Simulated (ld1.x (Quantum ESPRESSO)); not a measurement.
An odd input for ld1.x (Quantum ESPRESSO) 7.5 (Pu)

Command:

```bash
ld1.x < Pu.in > Pu.out
```

Input:

```
&input
   title='Pu', zed=94., rel=1, dft='PZ', iswitch=3,
   config='[Rn] 5f6 6d0 7s2 7p0',
   nld=4, rlderiv=2.60, eminld=-10.0, emaxld=5.0, deld=0.04
 /
 &inputp
   pseudotype=2, tm=.true., lloc=-1, rcloc=2.25,
   nlcc=.false.,
   file_pseudopw='Pu.UPF', file_wfcaegen='ae.wfc', file_wfcncgen='nc.wfc', file_beta='beta', file_chi='chi'
 /
4
6S  1  0   2.00   0.00  1.65  1.65  0.0
6P  2  1   6.00   0.00  2.40  2.40  0.0
5D  3  2  10.00   0.00  1.40  1.40  0.0
5F  4  3   6.00   0.00  1.35  1.35  0.0
 &test
   configts(1)='5f6 6s2 6p6 6d0 7s2 7p0'
 /
```

This is an input that runs to its end, with one change: 5d left out of the test configuration.

Problem. How does the run end?

Solution. The program runs through. The occupied levels of the test differ from the all-electron ones by at most 0.01251 Ry (unchanged input: 0.01251 Ry). The valence charge becomes 16 in place of 26, so this is not the intended potential.

```
     n l     nl             e AE (Ry)        e PS (Ry)    De AE-PS (Ry)
     4 3     5F   1( 6.00)       -0.15615       -0.15611       -0.00004
     1 0     6S   1( 2.00)       -3.61991       -3.61993        0.00002
     2 1     6P   1( 6.00)       -1.65640       -1.65640        0.00000
     3 2     6D   1( 0.00)       -0.10948       -0.10948        0.00000
     2 0     7S   1( 2.00)       -0.29713       -0.28462       -0.01251  !
     3 1     7P   1( 0.00)       -0.07552       -0.07647        0.00095

     eps = 4.3E-15  iter = 12

     Etot =  -59112.913986 Ry,  -29556.456993 Ha, -804272.167294 eV
     Etotps =  -141.921956 Ry,     -70.960978 Ha,   -1930.946575 eV

     Ekin =      87.985068 Ry,      43.992534 Ha,    1197.097833 eV
     Encl =    -308.811543 Ry,    -154.405772 Ha,   -4201.595088 eV
     Ehrt =     128.115807 Ry,      64.057903 Ha,    1743.104352 eV
     Ecxc =     -15.738904 Ry,      -7.869452 Ha,    -214.138700 eV
     Epseu=     -33.472383 Ry,     -16.736192 Ha,    -455.414972 eV

     ---------------------- End of pseudopotential test ----------------------
```

Time and hardware: of two timed runs behind this, the shorter needed 1 s of wall time and the longer 7 s, on one thread (processor not recorded).
